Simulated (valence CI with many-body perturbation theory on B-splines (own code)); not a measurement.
**Ds⁷⁸⁺: magnetic and hyperfine properties of the levels**

Calculated by configuration interaction combined with many-body perturbation theory (CI+MBPT): four valence electrons over a frozen Dirac-Fock core [Ar] 3d10, radial functions for each j: 11 s, 11 p, 10 d, 8 f, 5 g, 2 h, with the one-electron correlation potential Σ1, the two-electron term Σ2, the three-electron term Σ3, Breit, model QED; selected CI, second order for the rest, scaled by the run's own slope (own B-spline code, finite nucleus).

No measured spectrum was set against this ion. As an estimate, large intervals hold to a few tenths of a per cent, small ones and those within an open d or f shell to about a per cent. Among the levels kept, up to 590 cm⁻¹ of a level comes from second order outside the variational space, and about a tenth of that is noise between levels of different J, which matters for small intervals.

A/g_I is the dipole constant over the nuclear g factor μ/I (μ in nuclear magnetons, uniformly magnetised nucleus), B/Q the quadrupole constant per barn. Both hold the static response of the core; the bare values leave it out. Large factors of s and p1/2 electrons are usually good to 5 to 10 %; those of open d and f shells near neutrality can be off by tens of per cent, and small factors of p3/2, d and f electrons come from cancelling terms and can be off by a factor of two or in sign, in half-filled shells by more. B is blank for J = 1/2, where it vanishes, and for nearly pure S terms. Energies count from the lowest level. Levels with J = 0 are left out.

Levels are named by their leading jj configuration (3d3/2^4 stands for four electrons in 3d with j = 3/2), which in mixed levels can hold well under half, so a name can repeat and another be missing. Letters in brackets count levels of one name in rising energy.

| Level | E (× 10³ cm⁻¹) | g | A/g_I (MHz) | A/g_I bare | B/Q (MHz/b) | B/Q bare |
| --- | --- | --- | --- | --- | --- | --- |
| (4s^2 4p1/2 4p3/2) J=1 | 6855.6 | 1.489 | -1610000 | -1580000 | 336000 | 328000 |
| (4s^2 4p1/2 4p3/2) J=2 | 6910.3 | 1.154 | 2170000 | 2120000 | 648000 | 634000 |
| (4s 4p1/2^2 4p3/2) J=2 | 8506.3 | 1.497 | 4800000 | 4680000 | 653000 | 639000 |
| (4s 4p1/2^2 4p3/2) J=1 | 8698.8 | 1.119 | -4130000 | -4030000 | 355000 | 348000 |
| (4s^2 4p1/2 4d3/2) J=2 | 9168.8 | 0.750 | 2080000 | 2030000 | 141000 | 139000 |
| (4s^2 4p1/2 4d3/2) J=1 | 9447.7 | 0.840 | -1900000 | -1860000 | 72500 | 71700 |
| (4s^2 4p1/2 4d5/2) J=2 | 10570 | 1.279 | -1200000 | -1180000 | 92200 | 90200 |
| (4s^2 4p1/2 4d5/2) J=3 | 10590 | 1.099 | 1350000 | 1320000 | 102000 | 99500 |
| (4s 4p1/2^2 4d3/2) J=1 | 10838 | 0.471 | -4430000 | -4320000 | 63700 | 63100 |
| (4s 4p1/2^2 4d3/2) J=2 | 10898 | 1.101 | 4700000 | 4590000 | 125000 | 124000 |
| (4s 4p1/2^2 4d5/2) J=3 | 12203 | 1.326 | 3080000 | 3010000 | 101000 | 98400 |
| (4s 4p1/2^2 4d5/2) J=2 | 12317 | 1.040 | -2980000 | -2910000 | 82100 | 80300 |
| (4s^2 4p1/2 4f5/2) J=3 | 12999 | 0.811 | 1330000 | 1300000 | 37800 | 33500 |
| (4s^2 4p1/2 4f5/2) J=2 | 13095 | 0.878 | -1270000 | -1240000 | 18500 | 15500 |
| (4s^2 4p1/2 4f7/2) J=3 | 13463 | 1.192 | -913000 | -890000 | 27200 | 21000 |
| (4s^2 4p1/2 4f7/2) J=4 | 13470 | 1.071 | 994000 | 974000 | 25000 | 18000 |
| (4s^2 4p3/2^2) J=2 | 13819 | 1.315 | 279000 | 268000 | 26800 | 26300 |
| (4s 4p1/2^2 4f5/2) J=2 | 14673 | 0.647 | -3040000 | -2960000 | 12600 | 9630 |
| (4s 4p1/2^2 4f5/2) J=3 | 14698 | 1.048 | 3070000 | 3000000 | 18000 | 14300 |
| (4s 4p1/2^2 4f7/2) J=4 | 15110 | 1.243 | 2320000 | 2270000 | 11900 | 5190 |
| (4s 4p1/2^2 4f7/2) J=3 | 15166 | 1.013 | -2250000 | -2190000 | 10900 | 4920 |
| (4s 4p1/2 4p3/2^2) J=2 [a] | 15282 | 1.548 | 2680000 | 2610000 | 73300 | 71700 |
| (4s 4p1/2 4p3/2^2) J=3 | 15420 | 1.314 | 4520000 | 4410000 | 11700 | 11600 |
| (4s 4p1/2 4p3/2^2) J=1 [a] | 15608 | 1.302 | 3940000 | 3840000 | -457000 | -447000 |
| (4s 4p1/2 4p3/2^2) J=2 [b] | 15616 | 1.083 | 144000 | 137000 | -36000 | -35300 |
| (4s 4p1/2 4p3/2^2) J=1 [b] | 15640 | 1.326 | 2960000 | 2890000 | 388000 | 379000 |
| (4s^2 4p3/2 4d3/2) J=2 | 16260 | 1.049 | 118000 | 115000 | -15300 | -14900 |
| (4s^2 4p3/2 4d3/2) J=3 | 16276 | 1.065 | 250000 | 244000 | 780000 | 764000 |
| (4s^2 4p3/2 4d3/2) J=1 | 16289 | 1.080 | 283000 | 276000 | -320000 | -313000 |
| (4p1/2^2 4p3/2^2) J=2 | 17253 | 1.302 | 438000 | 421000 | 27000 | 26500 |
| (4s^2 4p3/2 4d5/2) J=4 | 17370 | 1.237 | 139000 | 135000 | 797000 | 780000 |
| (4s^2 4p3/2 4d5/2) J=2 | 17454 | 1.211 | 83400 | 82900 | -442000 | -433000 |
| (4s 4p1/2 4p3/2 4d3/2) J=1 [a] | 17559 | 1.096 | 1560000 | 1520000 | -308000 | -302000 |
| (4s 4p1/2 4p3/2 4d3/2) J=2 [a] | 17568 | 1.061 | 1290000 | 1260000 | -95000 | -93000 |

The calculation behind this took 2.2 min on one thread of Arm Neoverse V2. The host was shared with other jobs, which can slow a run.
